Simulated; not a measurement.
Input:
A basis named .json is the Basis Set Exchange file of that set.

Input:
```yaml
crystal:
  periodic: [false, false, false]
  atoms:
    - {symbol: Mo, position_ang: [-0.00000000, -0.00000000, -0.26259173]}
    - {symbol: O, position_ang: [0.00000000, 0.00000000, 1.37860660]}
basis:
  gaussian:
    orbitals: def2-QZVPPD.json
    fitting: {mean_field: def2-universal-jkfit, correlation: def2-QZVPPD-RIFIT.json}
total_charge: 1
magnetization: {spin_polarized: true, initial_magnetization: 3}
correlation: {method: mp2, electrons: outside_noble_gas}
```

**Question.** What final total energy does it print?

**Answer.** -142.53336 Eh (RI-MP2/def2-QZVPPD). The basis has 147 functions.

This state (charge 1, quartet) is run at the relaxed geometry of the species with charge 0 and multiplicity 3.

The determinant is spin-contaminated: <S^2> is 4.37 against 3.75 for a pure state.
